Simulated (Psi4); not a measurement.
thiooxirane (C2H4S), singlet, at a GFN2-xTB geometry.

The Psi4 input:
```
memory 2 GB

molecule mol {
0 1
  C     0.011731   -0.727088   -0.798507
  S     0.002623   -0.013849    0.853379
  C    -0.016566    0.752614   -0.774407
  H    -0.888815   -1.259810   -1.072144
  H     0.930506   -1.224936   -1.077171
  H     0.882335    1.294024   -1.036144
  H    -0.936987    1.259150   -1.031117
}

set basis def2-svp
set reference rhf

energy('scf')
print_variables()
```

Task: What does this run give for the nuclear repulsion energy, number of basis functions, total energy, dipole moment?

Result: 
```yaml
nuclear_repulsion_energy: 101.9243 Eh
number_of_basis_functions: 66
total_energy: -475.3792 Eh
dipole_moment: 2.08 D
```
